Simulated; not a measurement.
Worked example: C2H3BrO + GeH2(CH3) → C2H3O + GeH2(CH3)Br

Species: C2H3BrO (acetyl bromide) `CC(=O)Br`, singlet; GeH2(CH3), doublet; C2H3O (acetyl radical) `C[C]=O`, doublet; GeH2(CH3)Br, singlet. A radical takes Br: the energy is the difference in strength between the C–Br bond broken and the Ge–Br bond made.

Shapes, held fixed at every level: PBE0-D4/def2-TZVP. Programs: an electronic-structure code. The zero-point and thermal change to 298 K, harmonic and unscaled (PBE0-D4/def2-TZVP), is -0.2 kJ/mol.

At CCSD(T)/def2-TZVPP; 1 Eh = 2625.50 kJ/mol:

```
    species   energy (Eh)
    C2H3BrO  -2725.716413
  GeH2(CH3)  -2116.594407
      C2H3O   -152.940188
GeH2(CH3)Br  -4689.399232
```

Task: Work out ΔH(298 K) of the reaction at this level.

Result: 
1. Products less reactants: (-152.940188) + (-4689.399232) − [(-2725.716413) + (-2116.594407)] = -0.028600 Eh = -75.1 kJ/mol.
2. With the thermal change: -75.1 + (-0.2) = -75.3 kJ/mol.

Other levels give -103.9 (HF/def2-TZVPP) to -66.5 kJ/mol (MP2/def2-SVP). No measured value is set beside it here. Open shells run unrestricted. Relativity is left out for Br, Ge. Outer-core shells of Br, Ge are correlated in most correlated rows, in sets that cover them unevenly.

Timing: 24 timed runs behind this (inputs of 6 to 8 atoms) took 1.7 to 85 s of wall time each (median 3.5 s), on 2 to 4 threads of Arm Neoverse V2 or Intel Xeon Platinum 8375C (where recorded). Some hosts were shared with other jobs. The program was a development build.
